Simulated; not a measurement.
Exchange energies: the exact (Fock) value of the Kohn-Sham orbitals and density-functional approximations, as 100 (|E| - |E exact|)/|E exact|, negative where the magnitude is too small. Species: Os3+ [Xe] 4f14 5d5; No [Rn] 5f14 7s2. Method: non-relativistic Kohn-Sham, r2SCAN, spin-polarised, spherical densities, point nucleus; meta-GGA in the generalised Kohn-Sham scheme; computed with a radial shooting solver on a logarithmic mesh with Libxc functionals. Every spin shell is full or empty, so the densities are truly spherical. Functionals are evaluated on that one density, not self-consistently.

| functional | Os3+ | No |
|---|---|---|
| exact (hartree) | -316.290 | -511.803 |
| LDA | -3.85 | -3.37 |
| PBE | -0.30 | -0.30 |
| PW91 | +0.10 | +0.07 |
| PW86 | -0.31 | -0.43 |
| AM05 | -3.64 | -3.21 |
| B86b | +0.06 | +0.01 |
| G96 | +0.51 | +0.51 |
| revTPSS | -0.85 | -0.85 |
| SCAN | +0.11 | +0.02 |
| MS2 | -0.61 | -0.65 |
| TASK | -1.82 | -1.64 |
| MVS | +0.13 | +0.06 |

Timing: of two timed runs behind this, the shorter took 0.18 s of wall time and the longer 0.24 s, on one thread (processor not recorded).
